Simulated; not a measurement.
Lr LI, 53 electrons, occupied as [Kr] 4d8 4f7 5f2 (not the ground configuration). Method: scalar-relativistic Kohn-Sham, exchange-only LDA, spin-polarised, spherical densities, point nucleus; open shells are filled with parallel spins first (spin-orbit coupling, left out, can overturn this in heavy ions); computed with a radial shooting solver on a logarithmic mesh with Libxc functionals.

Unscreened Slater integrals over Kohn-Sham orbitals (eV). They are taken over the spin-up orbitals. Empty in this configuration: 5s.

integral    value
F0(5f,5f)  47.639
F2(5f,5f)  24.419
F4(5f,5f)  16.784
F6(5f,5f)  12.788
F0(5f,4f)  59.180
F2(5f,4f)  20.289
F4(5f,4f)  10.678
F6(5f,4f)  7.0221
G0(5f,4f)  5.5377
G2(5f,4f)  7.9123
G4(5f,4f)  6.5289
G6(5f,4f)  5.2455
F0(5f,4d)  57.867
F2(5f,4d)  19.950
F4(5f,4d)  10.234
G1(5f,4d)  4.3742
G3(5f,4d)  4.7942
G5(5f,4d)  4.2174
F0(5f,4p)  57.942
F2(5f,4p)  19.873
G2(5f,4p)  4.1189
G4(5f,4p)  3.9736
F0(5f,5s)  50.042
G3(5f,5s)  19.633
F0(4f,4f)  95.126
F2(4f,4f)  51.084
F4(4f,4f)  33.523
F6(4f,4f)  24.590
F0(4f,4d)  90.143
F2(4f,4d)  44.812
F4(4f,4d)  29.070
G1(4f,4d)  45.105
G3(4f,4d)  31.409
G5(4f,4d)  23.167
F0(4f,4p)  90.505
F2(4f,4p)  45.603
G2(4f,4p)  35.788
G4(4f,4p)  26.392
F0(4f,5s)  63.616
G3(4f,5s)  6.9299
F0(4d,4d)  87.455
F2(4d,4d)  44.459
F4(4d,4d)  30.250
F0(4d,4p)  87.672
F2(4d,4p)  44.775
G1(4d,4p)  55.892
G3(4d,4p)  35.716
F0(4d,5s)  62.652
G2(4d,5s)  7.8495
F0(4p,4p)  88.140
F2(4p,4p)  45.716
F0(4p,5s)  62.774
G1(4p,5s)  6.7682
F0(5s,5s)  53.192

Derived for the open shells (J is the average intra-shell exchange parameter used in DFT+U). 4d: Racah B = F2/49 - 5 F4/441 = 0.5644 eV, C = 35 F4/441 = 2.401 eV, C/B = 4.25, F4/F2 = 0.680, J = (F2 + F4)/14 = 5.336 eV. 4f: F4/F2 = 0.656, F6/F2 = 0.481, J = (286 F2 + 195 F4 + 250 F6)/6435 = 4.242 eV. 5f: F4/F2 = 0.687, F6/F2 = 0.524, J = (286 F2 + 195 F4 + 250 F6)/6435 = 2.091 eV.

Run time: the run behind this took 0.24 s of wall time on one thread of Arm Neoverse V2. The host was shared with other jobs, which can slow a run.
